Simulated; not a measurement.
Ideal-gas functions of `[OH][GaH][O][SiH3]` at 600 K and 1 bar, from a frequency run at PBE0-D4/def2-TZVP.

Molar mass 134.85 g/mol, point group Cs (symmetry number 1), electronic degeneracy 1, moments of inertia 58.28, 267.766, 320.133 u Å². Harmonic wavenumbers (cm⁻¹, unscaled): 61, 80, 86, 211, 383, 504, 507, 574, 708, 725, 743, 849, 952, 958, 993, 1030, 2091, 2170, 2221, 2223, 3887.

Use S(trans) = R[1.5 ln M + 2.5 ln T − 1.1517]; rotational temperatures θ = 24.2544 K / I; S(rot) = R[ln(√π/σ · √(T³/θAθBθC)) + 1.5]; for each mode x = 1.438777 ν̃/T, S = R[x/(eˣ − 1) − ln(1 − e⁻ˣ)] and H = RT x/(eˣ − 1); 1 cm⁻¹ = 0.0119627 kJ/mol; R = 8.31446 J/(mol·K).

Question: By hand: the entropy, in J/(mol·K).

Answer: Translation 184.6. Rotation: θ = 0.4162, 0.0906, 0.0758 K, giving 121.4. Vibration, mode by mode: 24.30, 22.06, 21.46, 14.07, 9.31, 7.23, 7.18, 6.28, 4.85, 4.69, 4.53, 3.71, 3.05, 3.02, 2.82, 2.63, 0.33, 0.28, 0.26, 0.26, 0.01, in all 142.3. Electronic 0.0. Sum 448.3 J/(mol·K).

Question: By hand: H − E and G − E in kJ/mol, counted from the electronic energy.

Answer: Zero-point energy ½ × 21956 × 0.0119627 = 131.3; thermal vibration 40.5; translation, rotation and pV give 4 RT = 20.0. H − E = 191.8 kJ/mol, and G − E = 191.8 − 600 × 448.3/1000 = -77.2 kJ/mol.

Vibration gives 32 % of the entropy, 67.8 J/(mol·K) of it from the modes under 150 cm⁻¹: soft modes count most, and the harmonic formula is weakest for them. The sum counts one conformer and one mirror image; others add a mixing term.

Wall-clock times of runs on this molecule (9 atoms): PBE0-D4/def2-TZVP relaxation, 23 s; PBE0-D4/def2-TZVP vibrational analysis, 53 s. They ran on 4 threads of Intel Xeon 6975P-C. The hosts were shared, and the program was a development build.
